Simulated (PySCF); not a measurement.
BF, charge -1, doublet, at a GFN2-xTB geometry (the spin is typed, not shown lowest); PySCF with CCSD/aug-cc-pVDZ.

A correct input:

The PySCF input:
```python
from pyscf import gto, scf, cc

mol = gto.M(
    atom='''
B    -0.00000000   -0.00000000   -1.05967647
F     0.00000000    0.00000000    0.58870915
''',
    basis='aug-cc-pvdz',
    charge=-1,
    spin=1,
    verbose=4,
)

mf = scf.UHF(mol)
mf.kernel()

mycc = cc.CCSD(mf)
mycc.kernel()
print('E(CCSD) = %.10f' % mycc.e_tot)
```

It converges to -124.35135 Eh.

Edit:
```diff
     charge=-1,
-    spin=1,
+    spin=3,
 )
```

Question: What happens when this is run?

Answer: The spin was typed as 3, another state of the same parity. The run ends without an error, but with the wrong result: -124.26445 Eh against -124.35135 Eh for the correct input (54.53 kcal/mol). Signs: electrons (alpha, beta) 9, 6 in place of 8, 7; <S^2> 3.75 in place of 0.77.

Edit:
```diff
 mf = scf.UHF(mol)
-mf.kernel()
+mf.kernel
+print('E =', mf.e_tot)
```

Question: Predict the outcome of the edited job.

Answer: mf.kernel was named but not called. The script prints E = 0, as no SCF has run by then; the correlated step runs the SCF itself and ends at -124.35135 Eh, so the printed SCF energy alone is wrong.

Edit:
```diff
     charge=-1,
-    spin=1,
+    spin=2,
 )
```

Question: What does the program do after this edit?

Answer: spin was given the multiplicity 2S+1, but PySCF reads 2S. The program stops before any SCF cycle: `RuntimeError: Electron number 15 and spin 2 are not consistent`.

Edit:
```diff
 mf = scf.UHF(mol)
+mf.max_cycle = 2
 mf.kernel()
```

Question: Predict the outcome of the edited job.

Answer: The correlated step ran on an unconverged SCF. The SCF stops after 2 cycles with `SCF not converged.`, but the job goes on: CCSD converges and prints -124.34864 Eh against -124.35135 Eh for the correct input.
